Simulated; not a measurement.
The multiplicity was assumed; other spin states weren't computed. def2 core potentials replace the inner electrons of Nb. The geometry has D6h symmetry (within 0.05 Å) and had no frequency check at the DFT level, so a distortion to lower symmetry isn't ruled out.

B3LYP has the VWN-RPA correlation part, as in Gaussian. 

**Nb@Si12 (charge 0, multiplicity 2)**

Method: B3LYP-D3(BJ)/def2-TZVP // r2SCAN-D4/def2-SVP.

```yaml
highest_occupied_spin_orbital: -6.14 eV
dipole_moment: 0.00 D
charge on the central atom (Mulliken): 0.27 e
total_energy: -3531.3427 Ha
cost: roughly 40 core-minutes
```

```xyz
13

Nb     0.0000     0.0000     0.0000
Si     2.4127    -0.0026     1.1945
Si     1.2075     2.0859     1.1991
Si    -1.2035     2.0871     1.2014
Si    -2.4095    -0.0009     1.2003
Si    -1.2050    -2.0900     1.1957
Si     1.2062    -2.0904     1.1927
Si     2.4101     0.0013    -1.2001
Si     1.2047     2.0894    -1.1954
Si    -1.2067     2.0906    -1.1933
Si    -2.4124     0.0024    -1.1941
Si    -1.2079    -2.0863    -1.1990
Si     1.2035    -2.0862    -1.2019
```
Charge 0, spin multiplicity 2.
